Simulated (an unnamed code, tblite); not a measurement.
Removing and adding an electron: Cr octamethylporphyrin (C28H28CrN4). The state is a quintet with charge 0. Geometry: r2SCAN-D4/def2-SVP. The unnamed code, gas phase; energy differences of separate SCF runs; the oxidised species was run as a sextet alone; the reduced species was run as a quartet alone.

```xyz
61

C    -1.128    3.006   -4.650
C    -1.375    2.058   -3.525
C    -2.519    1.353   -3.221
C    -3.830    1.340   -3.933
C    -2.221    0.582   -2.027
C    -3.121   -0.273   -1.393
C    -2.874   -1.029   -0.246
N    -1.688   -1.044    0.447
C    -1.869   -1.907    1.500
C    -0.904   -2.211    2.460
C     0.394   -1.702    2.516
N     0.929   -0.811    1.618
C     2.218   -0.575    2.033
C     3.121    0.275    1.394
C     2.877    1.023    0.242
N     1.689    1.041   -0.449
C     1.872    1.900   -1.505
C     0.905    2.210   -2.461
C    -0.396    1.708   -2.512
N    -0.931    0.814   -1.616
C     3.218    2.446   -1.489
C     3.753    3.410   -2.493
C     3.847    1.896   -0.394
C     5.241    2.112    0.094
C     2.512   -1.337    3.233
C     3.820   -1.315    3.951
C     1.369   -2.044    3.535
C     1.119   -2.985    4.666
C    -3.211   -2.461    1.477
C    -3.743   -3.434    2.475
C    -3.841   -1.911    0.383
C    -5.231   -2.134   -0.110
H    -2.014    3.112   -5.291
H    -0.861    4.012   -4.283
H    -0.295    2.668   -5.290
H    -4.088    0.328   -4.290
H    -4.653    1.666   -3.274
H    -3.822    2.006   -4.807
H    -4.116   -0.360   -1.836
H    -1.192   -2.916    3.244
H     4.115    0.363    1.838
H     1.193    2.914   -3.245
H     4.795    3.684   -2.275
H     3.727    2.990   -3.513
H     3.163    4.342   -2.516
H     5.791    2.810   -0.552
H     5.253    2.526    1.117
H     5.811    1.168    0.125
H     3.805   -1.967    4.836
H     4.078   -0.298    4.293
H     4.645   -1.654    3.303
H     0.286   -2.641    5.303
H     0.850   -3.992    4.304
H     2.005   -3.089    5.308
H    -3.716   -3.022    3.498
H    -3.151   -4.365    2.490
H    -4.785   -3.709    2.256
H    -5.238   -2.533   -1.139
H    -5.776   -2.847    0.524
H    -5.812   -1.195   -0.128
Cr    0.000    0.000    0.000
```

The xTB rows come from tblite. HSE06 is defined as in plane-wave codes, on full-range PBE exchange. Single mean-field runs in def2-SVP are fitted with def2-universal-jkfit.

Task: Estimate orbital energies and vertical ionisation energies and electron affinities at: GFN1-xTB; GFN2-xTB; PBE-D4/def2-SVP; r2SCAN-D4/def2-SVP; PBE0-D4/def2-SVP; HSE06-D4/def2-SVP; BHLYP-D4/def2-SVP; ωB97X-V/def2-SVP.

Result: 
```tsv
level	−HOMO (eV)	vertical IE (eV)	−LUMO (eV)	vertical EA (eV)	HOMO–LUMO gap (eV)	IE − EA (eV)	remarks
GFN1-xTB	–	12.07	–	7.76	–	4.30	–
GFN2-xTB	–	11.05	–	6.51	–	4.54	–
PBE-D4/def2-SVP	4.53	6.23	2.66	–	1.88	–	lower spin may lie lower (+1 sextet)
r2SCAN-D4/def2-SVP	4.63	6.19	2.63	–	2.00	–	–
PBE0-D4/def2-SVP	5.11	6.23	2.13	–	2.99	–	–
HSE06-D4/def2-SVP	4.79	6.24	2.44	–	2.35	–	–
BHLYP-D4/def2-SVP	5.39	5.89	1.39	–	4.00	–	spin-contaminated (⟨S²⟩ 8.93) (+1 sextet)
ωB97X-V/def2-SVP	6.43	5.99	0.73	–	5.70	–	spin-contaminated (⟨S²⟩ 8.91) (+1 sextet)
```

Run but left out: PBE-D4/def2-SVP, r2SCAN-D4/def2-SVP, PBE0-D4/def2-SVP, HSE06-D4/def2-SVP, BHLYP-D4/def2-SVP, ωB97X-V/def2-SVP (charge -1 quartet: ⟨S²⟩ 4.31 to 4.72, where a pure state has 3.75).   HOMO and LUMO are the levels of the spin that leaves or enters (xTB has no such levels and no spin-polarisation term). Other spin states of the ions may lie lower, which would lower the ionisation energy or raise the affinity. Raw xTB energy differences between charge states are shifted by several eV; the methods need an empirical correction for them.

Timing (inputs of 61 atoms): wall time on AMD EPYC 7R13, plus one NVIDIA H100 GPU. For example: BHLYP-D4/def2-SVP single point in the unnamed code (2 runs), 9 to 9.1 s each on one NVIDIA H100 GPU, with 2 threads; PBE-D4/def2-SVP single point in the unnamed code (2 runs), 7.5 to 12 s each on one NVIDIA H100 GPU, with 2 threads; PBE0-D4/def2-SVP single point in the unnamed code (2 runs), 7.5 to 13 s each on one NVIDIA H100 GPU, with 2 threads; r2SCAN-D4/def2-SVP single point in the unnamed code (2 runs), 9.1 to 12 s each on one NVIDIA H100 GPU, with 2 threads; wB97X-V/def2-SVP single point in the unnamed code (2 runs), 18 to 28 s each on one NVIDIA H100 GPU, with 2 threads. The hosts and some GPUs were shared, and the unnamed code was a development build.
